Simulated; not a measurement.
A set of 12 reactions (hydrolysis), with CCSD(T)/CBS values in kJ/mol:

| reaction | ΔE |
| --- | --- |
| `C[SiH]1[CH2][SnH2]1` + H₂O → `O[SiH]1[CH2][SnH2]1` + CH₄ | -86.2 |
| `C[SiH2]C(O)O` + H₂O → `O[SiH2]C(O)O` + CH₄ | -97.0 |
| `CO[SiH](Cl)OC` + H₂O → `CO[SiH](O)Cl` + CH₃OH | 0.6 |
| `[CH3][Hf]([OH])([OH])[Br]` + H₂O → `[CH3][Hf]([OH])([OH])[OH]` + HBr | 45.7 |
| `[CH3][Hf]([OH])([OH])[Br]` + H₂O → `[OH][Hf]([OH])([OH])[Br]` + CH₄ | -168.8 |
| `NC1(O)C=N1` + H₂O → `OC1(O)C=N1` + NH₃ | 6.6 |
| `C[NH][AlH][SH]` + H₂O → `C[NH][AlH][OH]` + H₂S | -17.8 |
| `O[Si](O)(F)[SeH]` + H₂O → `O[Si](O)(O)F` + H₂Se | -54.9 |
| `C=C[SiH2][SiH2]S` + H₂O → `O[SiH2][SiH2]S` + `C=C` | -74.8 |
| `[SiH3][GeH2][GeH2][GeH3]` + H₂O → `[OH][GeH2][SiH3]` + `[GeH3][GeH3]` | 35.5 |
| `[CH3][Ga]([OH])[CH2]Cl` + H₂O → `[CH3][Ga]([OH])[OH]` + `CCl` | -76.1 |
| `O[SiH2][CH2][SnH3]` + H₂O → `[OH][SnH3]` + `C[SiH2]O` | -17.3 |

Computed with an electronic-structure code on PBE0-D4/def2-TZVP structures; ΔE is electronic, products minus reactants. CBS: MP2 limit from def2 TZ/QZ plus the TZ coupled-cluster correction, frozen cores. This one scheme is used for every species. DFT in def2-TZVPP. B3LYP here is the variant with VWN-RPA as its local correlation; programs differ in this. def2 core potentials past Kr. For Br, Ga, Ge, Hf, Se, Sn outer-core shells are correlated without core-valence functions, which leaves a few kJ/mol of doubt a bond. Scalar relativity is left out up to krypton. One conformer a species, not always the lowest.

Problem. Give the mean, mean absolute and largest difference (level minus CCSD(T)/CBS, kJ/mol) for: PBE-D4, r2SCAN-D4, ωB97X-V, PBE, r2SCAN, B3LYP, HF/def2-TZVPP, CCSD/def2-TZVPP, CCSD(T)/def2-TZVPP, HF/def2-QZVPP, MP2/def2-QZVPP, HF/CBS(def2), MP2/CBS(def2), CCSD/CBS(def2). (Estimate.)

Solution. Computed: 
```json
{"level": "PBE-D4", "mean": "0.7", "mean absolute": "4.3", "largest": "10.8"}
{"level": "r2SCAN-D4", "mean": "-6.0", "mean absolute": "6.0", "largest": "-11.6"}
{"level": "ωB97X-V", "mean": "-7.1", "mean absolute": "7.1", "largest": "-14.2"}
{"level": "PBE", "mean": "-3.0", "mean absolute": "5.3", "largest": "-12.1"}
{"level": "r2SCAN", "mean": "-7.1", "mean absolute": "7.1", "largest": "-13.4"}
{"level": "B3LYP", "mean": "-12.6", "mean absolute": "12.6", "largest": "-21.7"}
{"level": "HF/def2-TZVPP", "mean": "-18.1", "mean absolute": "18.7", "largest": "-33.2"}
{"level": "CCSD/def2-TZVPP", "mean": "-5.2", "mean absolute": "5.2", "largest": "-11.4"}
{"level": "CCSD(T)/def2-TZVPP", "mean": "-3.3", "mean absolute": "3.3", "largest": "-7.7"}
{"level": "HF/def2-QZVPP", "mean": "-18.5", "mean absolute": "19.0", "largest": "-35.4"}
{"level": "MP2/def2-QZVPP", "mean": "0.2", "mean absolute": "2.0", "largest": "-3.6"}
{"level": "HF/CBS(def2)", "mean": "-18.5", "mean absolute": "19.1", "largest": "-35.7"}
{"level": "MP2/CBS(def2)", "mean": "1.8", "mean absolute": "2.6", "largest": "5.5"}
{"level": "CCSD/CBS(def2)", "mean": "-1.9", "mean absolute": "1.9", "largest": "-3.7"}
```

The largest T1 diagnostic in the set is 0.015, for `[CH3][Hf]([OH])([OH])[OH]` (customary mark 0.02).

CCSD(T)/CBS is a level of theory with its own doubt, and the functionals carry their triple-zeta basis error, so these figures describe this set and don't rank the functionals.

Wall-clock times of runs on species here (2 to 14 atoms): PBE-D4/def2-TZVPP single point (34 runs), 0.2 to 23 s each on 2 to 4 threads, plus one NVIDIA H100 GPU for 2 of the runs; r2SCAN-D4/def2-TZVPP single point (34 runs), 0.45 to 20 s each on 2 to 4 threads, plus one NVIDIA H100 GPU for 2 of the runs; wB97X-V/def2-TZVPP single point (34 runs), 0.45 to 20 s each on 2 to 4 threads, plus one NVIDIA H100 GPU for 2 of the runs; MP2/def2-QZVPP single point (22 runs), 3.5 to 53 s each on 2 to 4 threads, plus one NVIDIA H100 GPU for 4 of the runs; PBE0-D4/def2-TZVP relaxation (34 runs), 0.6 s to 3.9 min each on 2 to 4 threads, plus one NVIDIA H100 GPU for 4 of the runs; PBE0-D4/def2-TZVP vibrational analysis (25 runs), 0.8 s to 5.3 min each on 2 to 4 threads, plus one NVIDIA H100 GPU for 2 of the runs. They ran on various AMD EPYC, Arm Neoverse and Intel Xeon processors (where recorded). Some hosts and some GPUs were shared, so the times are rough. The program was a development build.
